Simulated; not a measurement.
A set of 12 reactions (group exchange), with CCSD(T)/CBS values in kJ/mol:

```json
{"reaction": "`B[SiH](O)OC` + `O[SiH2]O` → `CO[SiH](O)[SiH](O)O` + BH₃", "ΔE": "4.6"}
{"reaction": "`[NH2][GaH][SiH2]O` + `C#CC(C)F` → `C[CH](F)[GaH][NH2]` + `C#C[SiH2]O`", "ΔE": "-29.5"}
{"reaction": "`C[CH2][Zn][CH3]` + `FCS` → `[CH3][Zn][CH](F)S` + `CC`", "ΔE": "-10.0"}
{"reaction": "`CCC(N)CN` + `C[SiH2]F` → `NCC[SiH2]F` + `CCCN`", "ΔE": "23.5"}
{"reaction": "`FC1[SiH2][Se]1` + BH₃ → `BC1[SiH2][Se]1` + H–F", "ΔE": "-157.0"}
{"reaction": "`CO[SiH3]` + `CBC=O` → `CBC(C)=O` + `O[SiH3]`", "ΔE": "-93.2"}
{"reaction": "`[F][Sn]([F])([Cl])[I]` + CH₄ → `[CH3][Sn]([F])([F])[Cl]` + HI", "ΔE": "100.0"}
{"reaction": "`O[AsH][GeH3]` + `CNC(C)C` → `CN[AsH]O` + `C[CH](C)[GeH3]`", "ΔE": "-15.7"}
{"reaction": "`C[O][GeH]([F])[AlH2]` + `C=CCl` → `[F][GeH2][AlH2]` + `C=C(Cl)OC`", "ΔE": "99.2"}
{"reaction": "`BB[O][AlH2]` + `C[SiH3]` → `BB[SiH2]C` + `[OH][AlH2]`", "ΔE": "126.2"}
{"reaction": "`C[SiH](F)Cl` + `C[SiH3]` → `C[SiH2][SiH](F)Cl` + CH₄", "ΔE": "13.4"}
{"reaction": "`N[SiH2][NH][AlH][F]` + `C=N` → `N=[CH][AlH][F]` + `N[SiH2]N`", "ΔE": "116.7"}
```

Gas-phase electronic energies from the program, PBE0-D4/def2-TZVP geometries. CBS: MP2 limit from def2 TZ/QZ plus the TZ coupled-cluster correction, frozen cores. This one scheme is used for every species. Functionals use def2-TZVPP. B3LYP here is the variant with VWN-RPA as its local correlation; programs differ in this. def2 core potentials past Kr. For As, Ga, Ge, I, Se, Sn outer-core shells are correlated without core-valence functions, which leaves a few kJ/mol of doubt a bond. Scalar relativity is left out up to krypton. Each species was taken in one conformer, which may not be the lowest.

(1) Give the mean, mean absolute and largest difference (level minus CCSD(T)/CBS, kJ/mol) for: PBE-D4, r2SCAN-D4, ωB97M-V, PBE0, B3LYP, HF/def2-TZVPP, MP2/def2-TZVPP, SCS-MP2/def2-TZVPP, CCSD(T)/def2-TZVPP, HF/def2-QZVPP, MP2/def2-QZVPP, SCS-MP2/def2-QZVPP, MP2/CBS(def2), CCSD/CBS(def2). (Best estimate.)

The largest T1 diagnostic in the set is 0.017, for `CBC(C)=O` (customary mark 0.02).

CCSD(T)/CBS is a level of theory with its own doubt, and the functionals carry their triple-zeta basis error, so these figures describe this set and don't rank the functionals.

Answers

(1) Computed: 
```tsv
level	mean	mean absolute	largest
PBE-D4	-3.1	9.7	-18.6
r2SCAN-D4	-0.4	5.7	-13.7
ωB97M-V	1.4	3.9	11.7
PBE0	-0.1	7.1	16.9
B3LYP	3.4	6.9	25.7
HF/def2-TZVPP	10.3	11.6	32.4
MP2/def2-TZVPP	0.0	4.6	-10.0
SCS-MP2/def2-TZVPP	2.4	4.9	12.3
CCSD(T)/def2-TZVPP	0.7	3.0	-12.6
HF/def2-QZVPP	10.6	11.9	32.2
MP2/def2-QZVPP	-0.3	4.4	-12.4
SCS-MP2/def2-QZVPP	2.0	3.9	10.9
MP2/CBS(def2)	-0.8	4.8	-14.1
CCSD/CBS(def2)	1.3	1.7	3.2
```

Wall-clock times of runs on species here (2 to 18 atoms): PBE-D4/def2-TZVPP single point (45 runs), 0.2 to 9.5 s each on 2 to 4 threads, plus one NVIDIA H100 GPU for 2 of the runs; B97M-V/def2-TZVPP single point (34 runs), 0.45 to 25 s each on 2 to 4 threads, plus one NVIDIA H100 GPU for one of the runs; MP2/def2-QZVPP single point (33 runs), 2.4 to 47 s each on 2 to 4 threads, plus one NVIDIA H100 GPU for 5 of the runs; PBE0-D4/def2-TZVP vibrational analysis (32 runs), 1.2 s to 12 min each on 2 to 4 threads, plus one NVIDIA H100 GPU for 2 of the runs. They ran on various AMD EPYC, Arm Neoverse and Intel Xeon processors (where recorded). Some hosts and some GPUs were shared, and the program was a development build.
